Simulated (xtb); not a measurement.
xtb input (GFN2-xTB):

```bash
xtb mol.xyz --gfn 2 --sp --chrg 0 --uhf 1
```
mol.xyz:
```
6

N      1.15580847    -0.31373315    -0.31237443
Si    -0.46273495     0.16813804     0.16347789
H      1.16009568    -1.03632747    -1.03690724
H     -1.09165965    -0.96420542     0.89488048
H     -1.30705422     0.50029215    -1.01420996
H     -0.37375183     1.34244013     1.05416726
```

End of the output:

```
         :::::::::::::::::::::::::::::::::::::::::::::::::::::
         ::                     SUMMARY                     ::
         :::::::::::::::::::::::::::::::::::::::::::::::::::::
         :: total energy              -6.607628293318 Eh    ::
         :: gradient norm              0.049060114124 Eh/a0 ::
         :: HOMO-LUMO gap              6.141723351839 eV    ::
         ::.................................................::
         :: SCC energy                -6.660266583529 Eh    ::
         :: -> isotropic ES            0.019872212112 Eh    ::
         :: -> anisotropic ES          0.002734083386 Eh    ::
         :: -> anisotropic XC          0.009044351451 Eh    ::
         :: -> dispersion             -0.002110954243 Eh    ::
         :: repulsion energy           0.052638290212 Eh    ::
         :: add. restraining           0.000000000000 Eh    ::
         :: total charge               0.000000000000 e     ::
         :::::::::::::::::::::::::::::::::::::::::::::::::::::

           -------------------------------------------------
          |                Property Printout                |
           -------------------------------------------------

    * Orbital Energies and Occupations

         #    Occupation            Energy/Eh            Energy/eV
      -------------------------------------------------------------
         1        2.0000           -0.7134951             -19.4152
         2        2.0000           -0.5571519             -15.1609
         3        2.0000           -0.4649768             -12.6527
         4        2.0000           -0.4379864             -11.9182
         5        2.0000           -0.4246532             -11.5554
         6        1.8217           -0.3978177             -10.8252
         7        1.1783           -0.3949145             -10.7462 (HOMO)
         8                         -0.1692103              -4.6044 (LUMO)
         9                         -0.1603183              -4.3625
        10                         -0.1571661              -4.2767
        11                         -0.0497309              -1.3532
        12                         -0.0348105              -0.9472
Note: The following floating-point exceptions are signalling: IEEE_DENORMAL
normal termination of xtb
        13                          0.1246012               3.3906
        14                          0.3348261               9.1111
        15                          0.5800481              15.7839
        16                          0.6364065              17.3175
        17                          0.6623057              18.0223
      -------------------------------------------------------------
                  HL-Gap            0.2257042 Eh            6.1417 eV
             Fermi-level           -0.3392142 Eh           -9.2305 eV

     #   Z          covCN         q      C6AA      α(0)
     1   7 N        1.678    -0.356    29.921     8.080
     2  14 Si       3.556     0.452   100.092    19.263
     3   1 H        0.860     0.155     1.370     1.833
     4   1 H        0.911    -0.067     4.535     3.331
     5   1 H        0.911    -0.083     5.022     3.505
     6   1 H        0.914    -0.101     5.584     3.696

 Mol. C6AA /au·bohr⁶  :        538.005498
 Mol. C8AA /au·bohr⁸  :      18691.447439
 Mol. α(0) /au        :         39.708641

Wiberg/Mayer (AO) data.
largest (>0.10) Wiberg bond orders for each atom

 ---------------------------------------------------------------------------
     #   Z sym  total        # sym  WBO       # sym  WBO       # sym  WBO
 ---------------------------------------------------------------------------
     1   7 N    2.432 --     2 Si   1.283     3 H    0.956
     2  14 Si   3.830 --     1 N    1.283     6 H    0.890     5 H    0.834
                             4 H    0.807
     3   1 H    0.973 --     1 N    0.956
     4   1 H    0.948 --     2 Si   0.807
     5   1 H    0.954 --     2 Si   0.834
     6   1 H    0.985 --     2 Si   0.890
 ---------------------------------------------------------------------------

Topologies differ in total number of bonds
Writing topology from bond orders to xtbtopo.mol

molecular dipole:
                 x           y           z       tot (Debye)
 q only:       -0.419      -0.160      -0.106
   full:       -0.703      -0.258      -0.199       1.971
molecular quadrupole (traceless):
                xx          xy          yy          xz          yz          zz
 q only:       -1.046      -0.307       0.489      -0.522       0.544       0.558
  q+dip:       -2.060      -0.576       1.004      -0.780       1.095       1.056
   full:       -2.650      -0.541       1.255      -0.872       0.864       1.394

           -------------------------------------------------
          | TOTAL ENERGY               -6.607628293318 Eh   |
          | GRADIENT NORM               0.049060114124 Eh/α |
          | HOMO-LUMO GAP               6.141723351839 eV   |
           -------------------------------------------------

------------------------------------------------------------------------
------------------------------------------------------------------------
 total:
 SCF:
```
